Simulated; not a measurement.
Reaction (substitution at a C–Al bond): `[CH3][AlH][CH2][TeH]` + HI → `[TeH]CI` + `[CH3][AlH2]`

Computed with an electronic-structure code on PBE0-D4/def2-TZVP structures; ΔE is electronic, products minus reactants. CCSD(T)/CBS is the MP2 limit (def2-TZVPP, def2-QZVPP) plus CCSD(T) − MP2 in def2-TZVPP, frozen cores. This one scheme is used for every species. Elements past krypton have def2 core potentials. For I, Te outer-core shells are correlated without core-valence functions, which leaves a few kJ/mol of doubt a bond. Each species was taken in one conformer, which may not be the lowest. Close contacts that the SMILES don't draw, and that count in the energies: Te···Al 2.86 Å in `[CH3][AlH][CH2][TeH]`.

| species | CCSD/def2-TZVPP energy (Eh) |
| --- | --- |
| `[CH3][AlH][CH2][TeH]` | -589.68954 |
| HI | -297.72800 |
| `[TeH]CI` | -604.37756 |
| `[CH3][AlH2]` | -283.00774 |

Task: Work out ΔE.

Result: ΔE = (-604.37756) + (-283.00774) − (-589.68954) − (-297.72800) = 0.03224 Eh = +84.6 kJ/mol. CCSD(T)/CBS gives +83.7 kJ/mol.

Largest T1 diagnostic among the species: 0.011.

In def2-TZVPP, CCSD(T) changes the Hartree–Fock value by +15.7 kJ/mol (the triples alone add +1.8 kJ/mol) and MP2 changes it by +12.4 kJ/mol.

Wall-clock times of runs on species here (2 to 11 atoms): PBE0-D4/def2-TZVPP single point (4 runs), 0.35 to 3.4 s each on 2 to 4 threads; CCSD(T)/def2-QZVPP single point (2 runs), 2.6 s to 6.2 min each on 2 threads. They ran on AMD EPYC 9R45 or Arm Neoverse V1 (where recorded). Some hosts were shared, and the program was a development build.
